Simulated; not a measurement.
Input:

Input:
```yaml
crystal:
  periodic: [false, false, false]
  atoms:
    - {symbol: Mg, position_ang: [1.21334304, 0.34241078, 0.22505461]}
    - {symbol: I, position_ang: [-0.36320996, 1.75361716, -1.53487368]}
    - {symbol: I, position_ang: [0.08849078, -1.83114413, 1.48391792]}
basis:
  gaussian:
    orbitals: def2-TZVPD
hamiltonian:
  xc: {name: wB97X}
```

Q: Which total energy does the run end on?

A: -795.69808 Eh (wB97X/def2-TZVPD). The basis has 153 functions.
